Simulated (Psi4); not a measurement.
CH₆BClO₂Si, singlet, at a GFN2-xTB geometry.

Here is a job for Psi4.
```
memory 2 GB

molecule mol {
0 1
Si    0.912464   -0.398076    0.239365
Cl    2.615868    0.428650   -0.473733
C    -0.567090    0.598513   -0.408196
B    -1.941439   -0.018756    0.130387
O    -2.600978   -0.996397   -0.530098
O    -2.490782    0.360148    1.305831
H     0.985008   -0.353727    1.700067
H     0.868972   -1.782166   -0.233162
H    -0.539476    0.602646   -1.499447
H    -0.455303    1.638852   -0.097060
H    -2.224275   -1.276181   -1.361952
H    -2.035372    1.049271    1.785283
}

set {
  basis sto-3g
  reference rhf
  freeze_core true
}

energy('mp2')
print_variables()
```

Problem. What does this run give for the nuclear repulsion energy, total energy, MP2 correlation energy?

Solution. 
```yaml
nuclear_repulsion_energy: 336.5236 Eh
total_energy: -953.5305 Eh
MP2 correlation energy: -0.2067 Eh
```
